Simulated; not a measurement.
`F[SiH2]C[SiH](F)F` + `O[SiH2]F` → `F[SiH2]O[SiH2]F` + `C[SiH](F)F`  (ligand exchange at the Si–C bond)

Calculated with an electronic-structure code (gas phase, PBE0-D4/def2-TZVP geometries, no zero-point term in ΔE). CBS: MP2 limit from def2 TZ/QZ plus the TZ coupled-cluster correction, frozen cores. DFT in def2-TZVPP. Each species was taken in one conformer, which may not be the lowest.

`F[SiH2]C[SiH](F)F`:

Cartesian coordinates in Å:
```
F -0.671 -2.797 0.408
Si 0.142 -1.440 0.661
C -0.553 -0.129 -0.465
Si 0.203 1.548 -0.382
F 0.081 2.113 1.099
F 1.754 1.449 -0.716
H -0.037 -1.070 2.084
H 1.566 -1.706 0.355
H -0.466 -0.484 -1.499
H -1.623 -0.024 -0.249
H -0.395 2.540 -1.295
```

`O[SiH2]F`:

Cartesian coordinates in Å:
```
O 0.450 1.088 -0.483
Si -0.281 -0.208 0.181
F 0.588 -0.802 1.380
H 1.237 0.958 -1.014
H -1.560 0.275 0.734
H -0.434 -1.311 -0.797
```

`F[SiH2]O[SiH2]F`:

Z-matrix (Å, degrees):
```
Si
O 1 1.622
F 1 1.593 2 109.2
H 1 1.476 2 108.4 3 117.3
H 1 1.477 2 110.2 3 -118.0
Si 2 1.622 1 153.0 3 46.0
F 6 1.593 2 109.2 1 46.2
H 6 1.476 2 108.4 1 163.6
H 6 1.477 2 110.2 1 -71.8
```

`C[SiH](F)F`:

Z-matrix (Å, degrees):
```
C
Si 1 1.840
H 1 1.092 2 110.7
H 1 1.093 2 110.6 3 -120.1
H 1 1.093 2 110.6 3 120.1
F 2 1.591 1 109.8 3 58.6
F 2 1.591 1 109.8 3 -58.5
H 2 1.477 1 114.8 3 -179.9
```

| species | revPBE energy (Eh) |
| --- | --- |
| `F[SiH2]C[SiH](F)F` | -919.76684 |
| `O[SiH2]F` | -466.43785 |
| `F[SiH2]O[SiH2]F` | -856.43809 |
| `C[SiH](F)F` | -529.80722 |

Question: Work out ΔE.

Answer: ΔE = (-856.43809) + (-529.80722) − (-919.76684) − (-466.43785) = -0.04062 Eh = -106.6 kJ/mol. CCSD(T)/CBS gives -118.8 kJ/mol.

Question: What do rigid-rotor, harmonic-oscillator terms from PBE0-D4/def2-TZVP frequencies (298.15 K, 1 bar) make of the CCSD(T)/CBS value? (Estimate.)

Answer: the program gave: ΔZPE = +1.9 kJ/mol, ΔH = -116.8 kJ/mol, ΔS = 4 J/(mol·K), ΔG = -117.9 kJ/mol. Modes under 50 cm⁻¹ make the entropy rough.

Largest T1 diagnostic among the species: 0.012.

Leaving LDA and LC-ωPBE aside and taking each functional with its dispersion term where it has one, the values, not all of them listed here, spread over 25.4 kJ/mol, from BHLYP-D4 to revPBE-D4. In def2-TZVPP, CCSD(T) changes the Hartree–Fock value by +22.9 kJ/mol (the triples alone add +3.4 kJ/mol) and MP2 changes it by +22.5 kJ/mol.

Wall times of runs on species here (6 to 11 atoms): revPBE-D4/def2-TZVPP single point (4 runs), 1.1 to 2.6 s each on 2 to 4 threads; PBE-D4/def2-TZVPP single point (4 runs), 1.5 to 3.2 s each on 2 to 4 threads; BHLYP-D4/def2-TZVPP single point (4 runs), 1.7 to 4.2 s each on 2 to 4 threads; PBE0-D4/def2-TZVP relaxation (4 runs), 12 to 38 s each on 2 to 4 threads; CCSD(T)/def2-TZVPP single point (4 runs), 13 s to 3 min each on 2 to 4 threads, plus one NVIDIA H100 GPU for one of the runs; PBE0-D4/def2-TZVP vibrational analysis (4 runs), 38 s to 2.6 min each on 2 to 4 threads. They ran on AMD EPYC 7R13 or Intel Xeon at 2.6 GHz (where recorded). Some hosts and some GPUs were shared, so the times are rough. The program was a development build.
